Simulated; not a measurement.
Isolated molecules relaxed with PBE0-D4/def2-TZVP; ΔE leaves out vibrations. CCSD(T)/CBS adds triple-zeta CCSD(T) − MP2 to the extrapolated MP2 energy (def2 sets, frozen cores). This one scheme is used for every species. Functionals use def2-TZVPP. B3LYP here is the variant with VWN-RPA as its local correlation; programs differ in this. Each species was taken in one conformer, which may not be the lowest.

Consider the cleavage of the Si–Si bond: `N[SiH2][SiH2]N` + `BNC` → `BN(C)[SiH2]N` + `N[SiH3]`.

| level | ΔE (kJ/mol) | difference from CCSD(T)/CBS |
| --- | --- | --- |
| PBE-D4 | -37.5 | 22.0 |
| r2SCAN-D4 | -52.7 | 6.8 |
| PBE0-D4 | -43.6 | 15.9 |
| B3LYP-D4 | -54.4 | 5.1 |
| ωB97X-V | -54.8 | 4.7 |
| ωB97M-V | -61.6 | -2.1 |
| B2PLYP | -59.4 | 0.1 |
| PBE | -36.0 | 23.5 |
| r2SCAN | -52.2 | 7.3 |
| PBE0 | -42.4 | 17.1 |
| B3LYP | -52.0 | 7.5 |
| HF/def2-TZVPP | -69.0 | -9.5 |
| MP2/def2-TZVPP | -69.4 | -9.9 |
| SCS-MP2/def2-TZVPP | -69.4 | -9.9 |
| CCSD/def2-TZVPP | -61.8 | -2.3 |
| CCSD(T)/def2-TZVPP | -61.3 | -1.8 |
| HF/def2-QZVPP | -70.4 | -10.9 |
| MP2/def2-QZVPP | -68.8 | -9.3 |
| SCS-MP2/def2-QZVPP | -68.7 | -9.2 |
| HF/CBS(def2) | -70.6 | -11.1 |
| MP2/CBS(def2) | -67.5 | -8.0 |
| CCSD/CBS(def2) | -60.0 | -0.5 |
| CCSD(T)/CBS | -59.5 | 0 |

Largest T1 diagnostic among the species: 0.012.

From PBE to PBE0 (25 % exact exchange), in def2-TZVPP and without D4, ΔE moves by −6.4 kJ/mol.

CCSD(T)/CBS has its own doubt, a few kJ/mol and more with outer-core shells, so smaller differences from it don't rank the levels.

Wall-clock times of runs on species here (7 to 14 atoms): PBE-D4/def2-TZVPP single point (4 runs), 0.65 to 2.9 s each; B97M-V/def2-TZVPP single point (3 runs), 2 to 3.2 s each; PBE0-D4/def2-TZVP relaxation (4 runs), 4 to 42 s each; CCSD(T)/def2-QZVPP single point, 49 s. They ran on 4 threads of Arm Neoverse V2 or Intel Xeon 6975P-C. The hosts were shared with other jobs. The program was a development build.
